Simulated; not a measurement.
A nudged elastic band was laid between two geometries of GaH6N (8 atoms, charge 0, multiplicity 1).

The calculation used RKS PBE0-D4/def2-SVP.

```
movable images  : 5
climbing image  : yes
spring          : 5.0 eV/Å²
optimiser       : quadratic models (default)
start path      : through a guess of the saddle point
force threshold : 0.05 eV/Å
iteration limit : 60
end points      : relaxed
```

Initial state:

```xyz
8
Properties=species:S:1:pos:R:3
Ga 0.024 -0.001 0.152
H -0.145 0.806 1.504
H 1.450 0.000 -0.536
H -1.246 -0.156 -0.780
N 0.066 -2.001 0.971
H -0.552 -2.623 0.451
H 1.006 -2.394 0.932
H -0.233 -2.009 1.946
```

Final state:

```xyz
8
Properties=species:S:1:pos:R:3
Ga 0.200 -0.555 -0.880
H -0.407 -0.551 3.515
H 1.593 0.092 -1.171
H -1.158 -0.204 -1.569
N 0.148 -1.838 0.403
H -0.681 -2.363 0.652
H 0.963 -2.187 0.894
H -0.289 -0.772 2.794
```

(1) What changes between the two ends?

(2) What energy profile does the band end with?

(3) What is the geometry of the highest image?

## Answers

(1) Bonds broken: Ga1–H2, N5–H8. Bonds formed: H2–H8. GaH6N becomes GaH4N + H2.

(2) The forces met the threshold. The highest image is number 2 of 0 to 6, 37.5 kcal/mol above the first end and 18.9 kcal/mol above the last; the last end lies 18.6 kcal/mol above the first. Neighbouring images differ by up to 1.4 eV, so the band resolves the path poorly. A vibrational analysis at the climbing image gives one clearly imaginary mode, 1215i cm⁻¹: a first-order saddle point. The orbitals stay closed-shell, which can raise the energy where a bond breaks towards radicals; this wasn't checked here.

```json
{"image": "0", "path coordinate (Å)": "0.00", "energy (kcal/mol)": "0.0", "Ga1–H2 (Å)": "1.58", "N5–H8 (Å)": "1.02", "H2–H8 (Å)": "2.85"}
{"image": "1", "path coordinate (Å)": "0.80", "energy (kcal/mol)": "5.7", "Ga1–H2 (Å)": "1.61", "N5–H8 (Å)": "1.03", "H2–H8 (Å)": "1.93"}
{"image": "2", "path coordinate (Å)": "1.60", "energy (kcal/mol)": "37.5", "Ga1–H2 (Å)": "1.88", "N5–H8 (Å)": "1.45", "H2–H8 (Å)": "0.98"}
{"image": "3", "path coordinate (Å)": "2.48", "energy (kcal/mol)": "21.3", "Ga1–H2 (Å)": "2.54", "N5–H8 (Å)": "2.35", "H2–H8 (Å)": "0.77"}
{"image": "4", "path coordinate (Å)": "3.36", "energy (kcal/mol)": "19.1", "Ga1–H2 (Å)": "3.38", "N5–H8 (Å)": "2.82", "H2–H8 (Å)": "0.76"}
{"image": "5", "path coordinate (Å)": "4.23", "energy (kcal/mol)": "18.8", "Ga1–H2 (Å)": "3.94", "N5–H8 (Å)": "2.71", "H2–H8 (Å)": "0.76"}
{"image": "6", "path coordinate (Å)": "5.11", "energy (kcal/mol)": "18.6", "Ga1–H2 (Å)": "4.44", "N5–H8 (Å)": "2.65", "H2–H8 (Å)": "0.76"}
```

(3) 
```xyz
8
Properties=species:S:1:pos:R:3
Ga 0.065 -0.340 -0.080
H -0.228 0.067 1.733
H 1.475 0.240 -0.411
H -1.299 -0.047 -0.783
N 0.114 -2.074 0.855
H -0.632 -2.749 0.702
H 0.999 -2.569 0.943
H -0.124 -0.906 1.680
```

The run took 3.1 min on 1 thread of Arm Neoverse V2, on a shared host, peak memory 0.15 GiB.
